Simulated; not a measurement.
GeHMe3 (C₃H₁₀Ge). Charge 0, multiplicity 1. Geometry PBE-D4/def2-SVP; atoms count from 1.

```tsv
atom	x (Å)	y (Å)	z (Å)
C1	-1.3452	-0.9816	0.8431
C2	1.6340	-0.8166	-0.3840
C3	-0.4074	1.6523	-0.7667
Ge4	0.1727	0.2122	0.4478
H5	0.6863	0.8435	1.7795
H6	-1.0405	-1.7875	1.5399
H7	-1.7185	-1.4503	-0.0896
H8	-2.1786	-0.4174	1.3069
H9	2.4975	-0.1600	-0.6102
H10	1.2889	-1.2769	-1.3316
H11	1.9791	-1.6251	0.2905
H12	0.4356	2.3323	-1.0007
H13	-1.2194	2.2503	-0.3075
H14	-0.7844	1.2249	-1.7175
```

(1) Estimate the Mulliken populations from the PBE0/def2-TZVP orbitals of the program.

(2) And the Mayer bond orders between bonded heavy atoms (over 0.3)?

Answers

(1) 
```
atom  charge (e)
  C1       -0.51
  C2       -0.51
  C3       -0.51
 Ge4        0.30
  H5       -0.02
  H6        0.14
  H7        0.13
  H8        0.14
  H9        0.14
 H10        0.13
 H11        0.14
 H12        0.14
 H13        0.14
 H14        0.13
```
Mulliken values and Mayer orders depend strongly on the basis.

(2) C1–Ge4 0.96 (1.97 Å); C2–Ge4 0.96 (1.97 Å); C3–Ge4 0.96 (1.97 Å).
